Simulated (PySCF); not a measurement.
Compound: Au(NCMe)(SiH3), C2H6AuNSi (singlet state).
SMILES: `CC#[N]->[Au][SiH3]`

A linear-response calculation (PySCF, def2-SVPD basis, gas phase, vertical, core orbitals frozen in the response) gave these numbers; the functional is withheld.

Orbital energies (eV): HOMO-3 -9.45, HOMO-2 -9.27, HOMO-1 -9.27, HOMO -7.70, LUMO 0.29, LUMO+1 0.29, LUMO+2 0.30.

```csv
state,E (eV),f,"main configurations (H = HOMO, L = LUMO)"
S1,5.30,0.064,H→L/L+1 (≥84%)
S2,5.30,0.064,H→L/L+1 (≥87%)
S3,5.98,0.078,"H→L+2 (55%), H→L+3 (30%)"
S4,6.17,0.0000,"H-4→L/L+1 (≥34%), H-3→L/L+1 (≥18%)"
S5,6.17,0.0014,"H-3→L/L+1 (≥39%), H-4→L/L+1 (≥20%)"
S6,6.27,0.0024,"H-2/H-1→L/L+1 (≥28%), H-3→L/L+1 (≥14%)"
S7,6.27,0.0024,"H-2/H-1→L/L+1 (≥28%), H-4→L/L+1 (≥14%)"
```

Triplets (Tamm–Dancoff): T1 4.71 eV, H→L/L+1 (≥70%), H→L+4 (17%); T2 4.71 eV, H→L/L+1 (≥73%), H→L+5 (17%); T3 5.63 eV, H→L+3 (52%), H→L+2 (30%), H→L+7 (8%).

Vertical ionisation energy by ΔSCF with the same functional: 8.49 eV. Mean static polarisability: 99.7 au.

Orbitals of the list HOMO-3 to LUMO+2 that lie within 0.01 eV of each other are written together with a slash and their weights summed (≥ marks a lower bound); for degenerate orbitals outside that list single weights are arbitrary.

Task: Which of these was used?
A. B3LYP
B. HF
C. PBE
D. CAM-B3LYP

Result: D. CAM-B3LYP is range-separated, 19% exact exchange at short range and 65% at long range (ω = 0.33 bohr⁻¹). In this run −ε(HOMO) = 7.70 eV differs from the ΔSCF value by -0.78 eV, and S1 differs from the orbital gap of 7.99 eV by -2.69 eV. The ratio −ε(HOMO)/IP is 0.91. Usual ranges for neutral molecules in this basis: 0.85 to 0.93 with CAM-B3LYP, 0.5 to 0.7 with PBE, 0.67 to 0.83 with B3LYP; with Hartree–Fock the ratio is 1 or more (Koopmans' value less the relaxation energy is the ΔSCF value).

Theory: TDDFT CAM-B3LYP/def2-SVPD, vertical, gas phase, core orbitals frozen in the response, def2 core potentials past Kr in PySCF. Isolated species at its PBE0-D3(BJ)/def2-SVP geometry, gas phase. Spin–orbit coupling is left out.

Run time: the TDDFT CAM-B3LYP/def2-SVPD run behind this (11 atoms in its input) took 51 s of wall time on one thread (processor not recorded).
